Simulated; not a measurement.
Program: an electronic-structure code.

input.yaml

```yaml
crystal:
  periodic: [false, false, false]
  atoms:
    - { symbol: Hf, position_ang: [0.108689, 0.037601, 0.030661] }
    - { symbol: Cl, position_ang: [0.219649, 0.752669, 2.345305] }
    - { symbol: Cl, position_ang: [2.245201, 0.298003, -1.022937] }
    - { symbol: "N", position_ang: [-1.022507, 1.588272, -0.584019] }
    - { symbol: H, position_ang: [-1.613267, 1.594178, -1.397995] }
    - { symbol: H, position_ang: [-1.096001, 2.478003, -0.120841] }
    - { symbol: Cl, position_ang: [-1.194066, -1.654513, -1.118941] }
    - { symbol: O, position_ang: [0.811984, -1.954179, 1.127149] }
    - { symbol: H, position_ang: [0.693225, -2.8319, 0.785944] }
    - { symbol: H, position_ang: [1.186793, -1.990934, 1.998374] }
basis:
  gaussian: { orbitals: def2-SVP }
hamiltonian:
  xc: hf
neb:
  order_check: false
  images: 5
  f_tol: 0.03
  max_iterations: 8
  initial_path: linear
  final_atoms:
    - { symbol: Hf, position_ang: [0.17908886, -0.56999217, -0.9031354] }
    - { symbol: Cl, position_ang: [-0.0588491, 0.52478578, 3.3990218] }
    - { symbol: Cl, position_ang: [2.09596271, -0.0729719, -2.25288781] }
    - { symbol: "N", position_ang: [-0.68382216, 1.13526399, -0.26432253] }
    - { symbol: H, position_ang: [-1.09438975, 1.85113102, -0.84083921] }
    - { symbol: H, position_ang: [-0.76858602, 1.41535114, 0.69938251] }
    - { symbol: Cl, position_ang: [-1.37612085, -1.84678556, -2.20453453] }
    - { symbol: O, position_ang: [0.69459021, -1.50954833, 0.71008486] }
    - { symbol: H, position_ang: [1.0643746, -2.252454, 1.15723238] }
    - { symbol: H, position_ang: [0.28745151, -0.35757997, 2.54269794] }
  n_images: 5
```

Command:

```bash
$ dft run input.yaml --threads 2 --pin off --max-ram 3072MiB --backend cpu --events-out ev --progress --plain --runs-dir out
```

What does the program answer?

The program refused the input.

```
Error: YAML parse error: error: line 35 column 3: unknown field `n_images`, expected one of images, spring, climbing, order_check, relax_end_points, f_tol, exx_force_gate, max_iterations, max_displacement, density_extrapolation, optimiser, initial_path, freeze_fraction, magnetization_jump, magnetization_bend, levels_near_fermi, parallel_images, constraints, final_atoms
  --> <input>:35:3
   |
33 |     - { symbol: H, position_ang: [1.0643746, -2.252454, 1.15723238]…
34 |     - { symbol: H, position_ang: [0.28745151, -0.35757997, 2.542697…
35 |   n_images: 5
   |   ^ unknown field `n_images`, expected one of images, spring, climbing, order_check, relax_end_points, f_tol, exx_force_gate, max_iterations, max_displacement, density_extrapolation, optimiser, initial_path, freeze_fraction, magnetization_jump, magnetization_bend, levels_near_fermi, parallel_images, constraints, final_atoms
```

Timing: the run behind this (10 atoms in its input) lasted 0.03 s of wall time on 2 threads of Intel Xeon Platinum 8259CL (Skylake/Cascade Lake). The host was shared, so the time is rough. The program was a development build.
